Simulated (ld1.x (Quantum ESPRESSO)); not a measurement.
terbium (Tb): PAW pseudisation with PBEsol, scalar-relativistic reference atom.

Input for ld1.x (Quantum ESPRESSO) 7.5:

```
&input
   title='Tb', zed=65., rel=1, dft='PBESOL', iswitch=3,
   config='[Xe] 4f8 5d0 6s0 6p0',
   nld=4, rlderiv=3.15, eminld=-6.0, emaxld=5.0, deld=0.02
 /
 &inputp
   pseudotype=3, lpaw=.true., tm=.true., lloc=-1, rcloc=2.25,
   nlcc=.true., new_core_ps=.true., rcore=1.25,
   which_augfun='PSQ', rmatch_augfun_nc=.true.,
   file_pseudopw='Tb.UPF', file_wfcaegen='ae.wfc', file_wfcncgen='nc.wfc', file_beta='beta', file_chi='chi', file_wfcusgen='us.wfc'
 /
8
6S  1  0   0.00   0.00  2.55  2.90  0.0
6S  1  0   0.00  -0.15  2.55  2.90  0.0
5P  2  1   6.00   0.00  1.95  2.40  0.0
6P  3  1   0.00   0.00  1.95  2.40  0.0
5D  3  2   0.00   0.00  2.15  2.30  0.0
5D  3  2   0.00   0.55  2.15  2.30  0.0
4F  4  3   8.00   0.00  1.40  1.55  0.0
4F  4  3   0.00  -2.20  1.40  1.55  0.0
 &test
   configts(1)='4f8 5p6 5d0 6s0 6p0'
 /
```

Command:

```bash
ld1.x < Tb.in > Tb.out
```

The program printed (shortened: banner, matrices, multipoles, cross overlaps and the repeated all-electron block are left out):

```
Program LD1 v.7.5
     --------------------------- All-electron run ----------------------------

     Tb
     scalar relativistic calculation

     atomic number is 65.00
     dft =PBESOL   lsd =0 sic =0 latt =0  beta=0.20 tr2=1.0E-14
     Exchange-correlation= PBESOL
                           (   1   4  10   8   0   0   0)
     mesh =1263 r(mesh) =  99.54529 a.u. xmin = -7.00 dx = 0.01250
     1 Ry =  13.60569312 eV, c = 137.03599908

     n l     nl                  e(Ry)          e(Ha)          e(eV)
     1 0     1S 1( 2.00)     -3812.5782     -1906.2891    -51872.7683
     2 0     2S 1( 2.00)      -634.0147      -317.0073     -8626.2090
     2 1     2P 1( 6.00)      -563.6810      -281.8405     -7669.2702
     3 0     3S 1( 2.00)      -142.5013       -71.2506     -1938.8288
     3 1     3P 1( 6.00)      -120.8158       -60.4079     -1643.7824
     4 0     4S 1( 2.00)       -30.1218       -15.0609      -409.8280
     4 1     4P 1( 6.00)       -22.9728       -11.4864      -312.5613
     3 2     3D 1(10.00)       -92.5540       -46.2770     -1259.2620
     5 0     5S 1( 2.00)        -5.6257        -2.8129       -76.5418
     5 1     5P 1( 6.00)        -3.8793        -1.9397       -52.7809
     4 2     4D 1(10.00)       -13.1621        -6.5811      -179.0801
     4 3     4F 1( 8.00)        -2.5190        -1.2595       -34.2722
     5 2     5D 1( 0.00)        -1.8181        -0.9091       -24.7367
     6 0     6S 1( 0.00)        -1.6630        -0.8315       -22.6265
     6 1     6P 1( 0.00)        -1.2586        -0.6293       -17.1241

     final scf error:  9.6E-15 reached in  33 iterations

     Etot =  -23406.874176 Ry,  -11703.437088 Ha, -318466.747009 eV

     Ekin =   25193.724605 Ry,   12596.862303 Ha,  342778.085601 eV
     Encl =  -57069.243673 Ry,  -28534.621836 Ha, -776466.616176 eV
     Eh   =    8970.510804 Ry,    4485.255402 Ha,  122050.017161 eV
     Exc  =    -501.865913 Ry,    -250.932956 Ha,   -6828.233596 eV

     normalization and overlap integrals

     s(1S/1S) =  1.000000  <r> =   0.0215  <r2> =    0.0006  r(max) =   0.0136
     s(2S/2S) =  1.000000  <r> =   0.0915  <r2> =    0.0099  r(max) =   0.0772
     s(2P/2P) =  1.000000  <r> =   0.0809  <r2> =    0.0080  r(max) =   0.0632
     s(3S/3S) =  1.000000  <r> =   0.2395  <r2> =    0.0655  r(max) =   0.2205
     s(3P/3P) =  1.000000  <r> =   0.2382  <r2> =    0.0657  r(max) =   0.2150
     s(4S/4S) =  1.000000  <r> =   0.5410  <r2> =    0.3304  r(max) =   0.5031
     s(4P/4P) =  1.000000  <r> =   0.5729  <r2> =    0.3733  r(max) =   0.5289
     s(3D/3D) =  1.000000  <r> =   0.2166  <r2> =    0.0551  r(max) =   0.1761
     s(5S/5S) =  1.000000  <r> =   1.2978  <r2> =    1.8907  r(max) =   1.1625
     s(5P/5P) =  1.000000  <r> =   1.5015  <r2> =    2.5466  r(max) =   1.3173
     s(4D/4D) =  1.000000  <r> =   0.6217  <r2> =    0.4485  r(max) =   0.5491
     s(4F/4F) =  1.000000  <r> =   0.8274  <r2> =    0.8858  r(max) =   0.5491
     s(5D/5D) =  1.000000  <r> =   2.1281  <r2> =    5.2043  r(max) =   1.7782
     s(6S/6S) =  1.000000  <r> =   3.0660  <r2> =   10.4638  r(max) =   2.8239
     s(6P/6P) =  1.000000  <r> =   3.6346  <r2> =   14.7313  r(max) =   3.3639

     ------------------------ End of All-electron run ------------------------

     --------------------- Generating PAW atomic setup --------------------

      Generating local potential from pseudized AE potential:
      Matching radius rcloc =   2.2500

      Local pseudo, rcloc= 2.227 Estimated cut-off energy=     4.68 Ry

      Computing core charge for nlcc:

       r > 1.25 : true rho core
      Core charge pseudized with two Bessel functions
      Integrated core pseudo-charge :   8.42
      Wfc-us  6S rcutus= 2.932  Estimated cut-off energy=     5.27 Ry
      Wfc-us  6S rcutus= 2.932  Estimated cut-off energy=     7.92 Ry
      Wfc-us  5P rcutus= 2.400  Estimated cut-off energy=    14.96 Ry
      Wfc-us  6P rcutus= 2.400  Estimated cut-off energy=    28.05 Ry
      Wfc-us  5D rcutus= 2.283  Estimated cut-off energy=    22.03 Ry
      Wfc-us  5D rcutus= 2.283  Estimated cut-off energy=    36.44 Ry
      Wfc-us  4F rcutus= 1.569  Estimated cut-off energy=    65.30 Ry
      Wfc-us  4F rcutus= 1.569  Estimated cut-off energy=    73.83 Ry

     Required augmentation: PSQ   radius:    2.900000

     Q pseudized with Bessel functions
     Expected ecutrho=     305.4006 due to l1=  3   l2=  3

     Estimated PAW energy = -666.494210 Ryd

     ------------------- End of pseudopotential generation -------------------

     Computing logarithmic derivative in   3.14050
     Computing logarithmic derivative in   3.14050
     Computing the partial wave expansion
     R is outside the sphere for l=    0 j= 0.00
     R is outside the sphere for l=    0 j= 0.00
     R is outside the sphere for l=    1 j= 0.00
     R is outside the sphere for l=    1 j= 0.00
     R is outside the sphere for l=    2 j= 0.00
     R is outside the sphere for l=    2 j= 0.00
     R is outside the sphere for l=    3 j= 0.00
     R is outside the sphere for l=    3 j= 0.00

     ---------------------- Testing the pseudopotential ----------------------

     Tb
     scalar relativistic calculation

     atomic number is 65.00   valence charge is 17.00
     dft = SLA  PW   PSX  PSC   lsd =0 sic =0 latt =0  beta=0.20 tr2=1.0E-14
     mesh =1263 r(mesh) =  99.54529 xmin = -7.00 dx = 0.01250

     n l     nl             e AE (Ry)        e PS (Ry)    De AE-PS (Ry)
     4 3     4F   1( 8.00)       -2.51896       -2.51896        0.00000
     2 1     5P   1( 6.00)       -3.87932       -3.87932       -0.00000
     3 2     5D   1( 0.00)       -1.81811       -1.81811        0.00000
     1 0     6S   1( 0.00)       -1.66302       -1.66302        0.00000
     3 1     6P   1( 0.00)       -1.25860       -1.25860       -0.00000

     eps = 2.2E-16  iter =  6

     Etot =  -23406.874176 Ry,  -11703.437088 Ha, -318466.747009 eV
     Etotps =  -666.494210 Ry,    -333.247105 Ha,   -9068.115692 eV

     Ekin =     440.482712 Ry,     220.241356 Ha,    5993.072601 eV
     Encl =    -767.593917 Ry,    -383.796958 Ha,  -10443.647273 eV
     Ehrt =     162.482907 Ry,      81.241453 Ha,    2210.692565 eV
     Ecxc =    -501.865912 Ry,    -250.932956 Ha,   -6828.233585 eV
     (Ecc =     -13.938056 Ry,      -6.969028 Ha,    -189.636914 eV)

     ---------------------- End of pseudopotential test ----------------------
```

Note: ghost state, extra bound levels that the all-electron valence spectrum of the same l lacks: s at -57.2 eV (p, d not tested). A true bound ghost makes a file unfit for plane-wave use. Its overlap operator is not positive definite in a basis up to 400 Ry (lowest eigenvalue p -0.25, d -19.08), so the file is unfit for use: the generalised eigenproblem breaks down once the basis is large enough, and its test numbers describe a broken file.

Generation and configuration tests took about 1.3 s on one core of a shared server CPU.

Transferability test of the new file with ld1.x, input:

```
&input
   title='Tb', zed=65., rel=1, dft='PBESOL', iswitch=2,
   config='[Xe] 4f8 5d0 6s0 6p0'
 /
 &test
   file_pseudo='Tb.UPF', nconf=8,
   configts(1)='4f8 5p6 5d0 6s0 6p0',
   configts(2)='4f9 5p6 5d0 6s2 6p0',
   configts(3)='4f9 5p6 5d0 6s1 6p0',
   configts(4)='4f9 5p6 5d0 6s0 6p0',
   configts(5)='4f10 5p6 5d0 6s0 6p0',
   configts(6)='4f9 5p6 5d0 6s1 6p1',
   configts(7)='4f9 5p6 5d0 6s0 6p1',
   configts(8)='4f8 5p6 5d1 6s1 6p0'
 /
```

```bash
ld1.x < Tb.test.in > Tb.test.out
```

Pseudopotential blocks of its output, shortened (energy terms left out):

```
     ---------------------- Testing the pseudopotential ----------------------

     n l     nl             e AE (Ry)        e PS (Ry)    De AE-PS (Ry)
     4 3     4F   1( 8.00)       -2.51896       -2.51896        0.00000
     2 1     5P   1( 6.00)       -3.87932       -3.87932       -0.00000
     3 2     5D   1( 0.00)       -1.81811       -1.81811        0.00000
     1 0     6S   1( 0.00)       -1.66302       -1.66302        0.00000
     3 1     6P   1( 0.00)       -1.25860       -1.25860       -0.00000

     eps = 2.3E-16  iter =  6

     Etot =  -23406.874176 Ry,  -11703.437088 Ha, -318466.747008 eV
     Etotps =  -666.494210 Ry,    -333.247105 Ha,   -9068.115691 eV

     ---------------------- End of pseudopotential test ----------------------
```

The test run then stopped with an error in new_paw_hamiltonian: “negative rho”.
